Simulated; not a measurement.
Ionisation of the seaborgium ion Sg+, [Rn] 5f14 6d3 7s2, to [Rn] 5f14 6d3 7s1 as the strength of local exchange is varied. Method: scalar-relativistic Kohn-Sham, Slater X-alpha exchange (alpha = 2/3 is LDA exchange), no correlation, spin-polarised, spherical densities, point nucleus; open shells are filled with parallel spins first (spin-orbit coupling, left out, can overturn this in heavy ions); computed with a radial shooting solver on a logarithmic mesh with Libxc functionals.

| alpha | E(Sg+) (hartree) | exchange (hartree) | IE (eV) | -e of the level emptied (eV) | <r> of it (bohr) |
|---|---|---|---|---|---|
| 0.555 | -40404.1224 | -485.1491 | 14.786 | 11.546 (7s) | 2.910 |
| 0.606 | -40449.2411 | -530.3500 | 15.100 | 11.880 (7s) | 2.888 |
| 0.649 | -40487.3234 | -568.5415 | 15.369 | 12.168 (7s) | 2.870 |
| 0.667 | -40503.2760 | -584.5505 | 15.483 | 12.290 (7s) | 2.862 |
| 0.769 | -40593.7982 | -675.5128 | 16.143 | 13.001 (7s) | 2.818 |
| 0.78 | -40603.5730 | -685.3473 | 16.216 | 13.080 (7s) | 2.814 |
| 0.86 | -40674.7364 | -757.0159 | 16.752 | 13.661 (7s) | 2.780 |
| 0.918 | -40726.4110 | -809.1351 | 17.149 | 14.093 (7s) | 2.756 |

NIST Atomic Spectra Database: 17.1 +/- 0.5 eV (semi-empirical). The Delta-SCF value meets it near alpha = 0.91. Open shells are spherical and high-spin; term and fine-structure splittings are not resolved. Spin-orbit splitting is averaged out at the scalar-relativistic level.

Timing: 16 timed runs behind this took 0.33 to 0.4 s of wall time each (median 0.35 s), on one thread (processor not recorded).
